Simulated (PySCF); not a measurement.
## Ce(IV) with different ligands

Computed with PySCF 2.14.0, TPSS, def2-SVP on the ligands, density fitting, scalar-relativistic core potentials, no spin-orbit coupling, vacuum. The metal has lcecp-2-SVP with ECP46. Each complex is relaxed within the symmetry of a template of the same shape. Distances are means of the shortest metal–ligand contacts, charges and spins Mulliken's; removal energies are rigid, with the ligand's formal charge and no counterpoise, so too large; for an anion taken off a cation in vacuum most of it is the attraction of opposite charges, and multiply charged cations can part far more cheaply with an electron moved from ligand to metal. lcecp potentials hold a fixed number of 4f electrons in the core, out of states, spins and gaps. Ligands: NCS thiocyanate bound by N.

Order these by the energy to remove one first-named ligand, lowest first.
A. Ce(SH)4
B. Ce(HCS2)4
C. Ce(NCS)4

B (7.68), C (8.04), A (9.32).

What else do they give?


```
  complex  point group  M–first ligand (Å)  charge on M (e)  removal of one first-named ligand (eV)  unstable modes (below −25 cm⁻¹)
 Ce(NCS)4           Td               2.211             1.62                                    8.04                        not given
  Ce(SH)4           S4               2.616             0.91                                    9.32                        not given
Ce(HCS2)4           S4               2.831             1.02                                    7.68                        not given
```

Moved off a saddle point of the template and relaxed again: Ce(HCS2)4. One start shape was tried for each, so a minimum needn't be the lowest isomer.

Run times: 9 timed runs behind this (inputs of 9 to 17 atoms) took 4.8 s to 8.7 min of wall time each (median 54 s), on 2 to 4 threads of various AMD EPYC and Arm Neoverse processors. The hosts were shared with other jobs, which can slow a run.
